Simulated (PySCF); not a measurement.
Atoms are numbered as in `[CH:1]#[C:2][SiH2:3][AsH2:4]`. Hydrogens are named by the atom that carries them.

Geometry: PBE0-D3(BJ)/def2-SVP; GIAO absolute shieldings from PySCF 2.14.0 with density-fitted response routines, gas phase, non-relativistic, averaged over equivalent atoms.

At PBE0/pcSseg-2 (248 basis functions, 23 s wall time on 1 thread of an Arm Neoverse V1, shared host):
| atoms | σ (ppm) |
| --- | --- |
| C1 | 75.1 |
| C2 | 97.0 |
| Si3 | 413.1 |
| As4 | 1937.1 |
| H(Si3) | 26.49 |
| H(C1) | 28.92 |
| H(As4) | 29.18 |

Problem. What do these become at HF/pcSseg-2?

Solution. 
```tsv
atoms	σ at HF/pcSseg-2	change
C1	79.5	+4.4
C2	107.3	+10.3
Si3	447.4	+34.3
As4	2012.9	+75.8
H(Si3)	27.32	+0.83
H(C1)	28.95	+0.03
H(As4)	29.69	+0.51
```

The largest change is at As4 (arsenic bonded to Si, 2 H). Cost: 248 basis functions, 16 s wall time on 1 thread of an Arm Neoverse V1, shared host.

Relativistic effects, spin–orbit coupling among them, are left out; they matter for As and for the light atoms bonded to it.
